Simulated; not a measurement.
Reactions of CH5AlBClS (`[CH3][Al]([Cl])[BH]S`).

Isolated molecules relaxed with PBE0-D4/def2-TZVP; ΔE leaves out vibrations. CCSD(T)/CBS adds triple-zeta CCSD(T) − MP2 to the extrapolated MP2 energy (def2 sets, frozen cores). This one scheme is used for every species. Functionals use def2-TZVPP. One conformer a species, not always the lowest.

```
                                                                      reaction  LDA (SPW92) (kcal/mol)  RPA@PBE/def2-TZVPP (kcal/mol)
                    `[CH3][Al]([Cl])[BH]S` + CH₃SH → `CSBS` + `[CH3][AlH][Cl]`                   -24.6                          -21.6
                   `[CH3][Al]([Cl])[BH]S` + H₂S → `[CH3][Al]([SH])[Cl]` + `BS`                   -30.9                          -31.0
`[CH3][Al]([Cl])[BH]S` + `O=C/C=C\O` → `[CH3][Al-]1([Cl])[O]C=CC=[O+]1` + `BS`                   -60.9                          -67.2
                   `[CH3][Al]([Cl])[BH]S` + CH₃NH₂ → `CNBS` + `[CH3][AlH][Cl]`                   -35.3                          -31.8
```

(1) Give the CCSD(T)/CBS values in the same order. (Best estimate.)

Largest T1 diagnostic: 0.018, for `O=C/C=C\O`.

## Answers

(1) The calculation gave: -22.9, -32.8, -67.9, -32.8 kcal/mol.

Wall times of runs on species here: PBE0-D4/def2-TZVP vibrational analysis (11 runs), 2.9 s to 4.2 min each. They ran on 2 to 4 threads of various AMD EPYC, Arm Neoverse and Intel Xeon processors (where recorded), plus one NVIDIA H100 GPU for one of the runs. Some shared hosts and GPUs; development build.
